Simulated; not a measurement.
Gas-phase electronic energies from the program, PBE0-D4/def2-TZVP geometries. CCSD(T)/CBS is the MP2 limit (def2-TZVPP, def2-QZVPP) plus CCSD(T) − MP2 in def2-TZVPP, frozen cores. This one scheme is used for every species. DFT in def2-TZVPP. def2 core potentials past Kr. For Cd outer-core shells are correlated without core-valence functions, which leaves a few kJ/mol of doubt a bond. Each species was taken in one conformer, which may not be the lowest.

`CO[SiH](N)F` + `[SH][Cd][Cl]` → `C[S][Cd][Cl]` + `N[SiH](O)F`  (substitution at a C–O bond)

`CO[SiH](N)F`:

```xyz
11

C    -1.371    0.687   -1.138
O    -0.128    0.110   -0.805
Si    0.281   -0.437    0.670
N     1.956   -0.629    0.665
F    -0.269    0.633    1.729
H    -1.646    1.481   -0.436
H    -2.166   -0.066   -1.147
H    -1.290    1.115   -2.138
H    -0.367   -1.708    1.056
H     2.429   -1.208    1.336
H     2.571    0.022    0.208
```

`[SH][Cd][Cl]`:

Cartesian coordinates in Å:
```
S 0.779 -0.598 -1.441
Cd -0.194 0.594 0.301
Cl -1.141 1.791 1.992
H 0.556 -1.786 -0.852
```

`C[S][Cd][Cl]`:

Cartesian coordinates in Å:
```
C -0.653 -0.166 1.079
S -1.195 0.036 -0.649
Cd 0.813 0.265 -1.797
Cl 2.766 0.493 -2.956
H -0.117 0.709 1.443
H -1.567 -0.277 1.664
H -0.047 -1.060 1.215
```

`N[SiH](O)F`:

```xyz
8

N     0.798    0.524   -0.704
Si   -0.270   -0.515    0.113
O    -0.776    0.159    1.506
F    -1.462   -0.749   -0.922
H     0.890    0.480   -1.706
H     1.637    0.868   -0.266
H     0.223   -1.848    0.505
H    -1.039    1.081    1.473
```

Is it downhill or uphill in electronic energy at CCSD(T)/CBS, and by how much? (Estimate.)

Computed: Downhill: ΔE = -33.2 kJ/mol.

What do these levels give: r2SCAN-D4, B97M-V, PBE0-D4, PBE, BHLYP, CCSD/def2-SVP? (An estimate is asked.)

The calculation gave: r2SCAN-D4 -32.2, B97M-V -28.3, PBE0-D4 -32.4, PBE -34.3, BHLYP -23.2, CCSD/def2-SVP -11.4 kJ/mol.

What do rigid-rotor, harmonic-oscillator terms from PBE0-D4/def2-TZVP frequencies (298.15 K, 1 bar) make of the CCSD(T)/CBS value? (Estimate.)

Computed: ΔZPE = +5.5 kJ/mol, ΔH = -29.0 kJ/mol, ΔS = -6 J/(mol·K), ΔG = -27.2 kJ/mol.

Largest T1 diagnostic among the species: 0.013.

Leaving LDA and LC-ωPBE aside and taking each functional with its dispersion term where it has one, the values, not all of them listed here, spread over 12.6 kJ/mol, from revPBE-D4 to CAM-B3LYP-D4. LDA lies +3.6 kJ/mol from PBE without D4. In def2-TZVPP, CCSD(T) changes the Hartree–Fock value by −13.4 kJ/mol (the triples alone add −2.4 kJ/mol) and MP2 changes it by −20.8 kJ/mol.

Wall-clock times of runs on species here (4 to 11 atoms): PBE0-D4/def2-TZVPP single point (4 runs), 1.2 to 6.5 s each; revPBE-D4/def2-TZVPP single point (4 runs), 0.85 to 3.3 s each; B3LYP-D4/def2-TZVPP single point (4 runs), 1.8 to 9 s each; B97M-V/def2-TZVPP single point (4 runs), 3.4 to 14 s each; MP2/def2-QZVPP single point (2 runs), 4.7 to 16 s each; PBE0-D4/def2-TZVP vibrational analysis (4 runs), 16 s to 3.4 min each. They ran on 2 to 4 threads of AMD EPYC 7R13 (where recorded). Some hosts were shared with other jobs. The program was a development build.
